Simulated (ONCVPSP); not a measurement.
**How hard is this Pd ONCV potential?**

Pd, optimised norm-conserving Vanderbilt (ONCV), made with ONCVPSP 4.0.1 (PBE, scalar-relativistic). Core [Ar] 3d10, reference 4s2 4p6 4d10. Waves: 4s: rc 1.20 bohr, ncon 3, nbas 6, qcut 9.5 1/bohr, 2 projectors, debl 0.4 Ha; 4p: rc 1.55 bohr, ncon 5, nbas 9, qcut 9.6 1/bohr, 3 projectors, debl 0.4 Ha; 4d: rc 2.00 bohr, ncon 4, nbas 9, qcut 9.5 1/bohr, 3 projectors, debl 0.9 Ha. Local part: polynomial inside 0.90 bohr (lpopt 3, dvloc0 4 Ha). Core correction: polynomial model core, fcfact 0.25.

In the s channel the program set the typed energies aside and used -3.136, 0.250 Ha. In the p channel the program set the typed energies aside and used -1.882, 0.250, 0.650 Ha.

Q: For each optimised wave give the share of its norm inside rc, the residual kinetic energy above qcut (Ha) and the cutoffs (Ha) for errors of 10, 1, 0.1 and 0.01 mHa per electron.

A:

```tsv
wave	norm inside rc	residual KE	10 mHa	1 mHa	0.1 mHa	0.01 mHa
4s	0.804	1.3e-05	28.3	35.0	40.2	54.9
s projector 2	0.066	6.0e-06	24.8	33.1	39.0	44.2
4p	0.900	3.2e-06	14.0	30.7	37.6	43.1
p projector 2	0.053	1.2e-06	10.5	23.1	34.4	41.0
p projector 3	0.035	9.3e-07	10.0	17.7	33.6	40.7
4d	0.768	3.1e-08	20.2	25.8	30.5	34.4
d projector 2	0.146	1.4e-09	18.7	24.9	30.0	34.3
d projector 3	0.118	4.6e-09	19.2	25.6	31.0	35.5
```

The occupied waves need 35 Ha and 40 Ha for 1 and 0.1 mHa. 2 of 4 tests not solved or not reliable.

Cost: the ONCVPSP run behind this took 4.8 s of wall time on one thread (processor not recorded).
